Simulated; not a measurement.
Relaxed structures of CH3BOS, singlet (PBE0-D4/def2-TZVP; forces vanish, vibrations not checked; lower isomers may exist, and structures with a doubtful reference or unclear bonds are left out; Å). Program: an electronic-structure code. Basis: def2-TZVPP. Cores are frozen in the correlated methods.

Problem. Rank them by CCSD(T) energy, lowest first, and give each one's height above the lowest. Links in brackets join atoms within 1.22 times the sum of their covalent radii (1.1 for two metals). (To be estimated.)
A.
CH₃BOS ([BH2]1[O][CH][S]1)
```
7
angstrom
B 0.1431 0.7515 0.8172
S -1.3286 -0.6010 0.4892
C 0.0259 -0.9289 -0.4205
O 0.9425 -0.0755 -0.2076
H 0.5846 0.6475 1.9239
H -0.1586 1.8278 0.3917
H 0.1859 -1.7442 -1.1264
```
B.
a complex of BHS ([BH][S]) + CO + H₂
```
7
angstrom
B -0.9051 0.9973 0.5479
S -1.6994 -0.2825 1.0833
C 0.4299 -1.4969 -2.3992
O 0.6235 -0.4102 -2.1882
H 0.9709 0.7732 3.1541
H -0.3219 1.9381 0.1549
H 1.5475 1.2072 3.3460
```
C.
CH₃BOS ([BH2][S][CH][O])
```
7
angstrom
B 0.0779 0.8518 1.1165
S -0.2619 -0.8422 0.7072
C -0.0879 -0.8859 -1.0935
O 0.1901 0.0280 -1.7984
H 0.0205 1.1217 2.2746
H 0.3411 1.6340 0.2629
H -0.2799 -1.9072 -1.4693
```

Solution. Computed: A (0.00 kcal/mol), C (7.27 kcal/mol), B (19.74 kcal/mol). Heights count from the lowest.

No T1 diagnostic of these runs exceeds 0.020.

For scale, one of the runs: CCSD(T)/def2-TZVPP, 177 basis functions, launched by `dft run in.yaml --threads 2 --pin off --events-out ev --progress --plain --max-ram 4352MiB`. The run took 36 s on 2 CPU threads of an Arm Neoverse V1 (shared host), with 1.6 GiB of host memory at its peak.
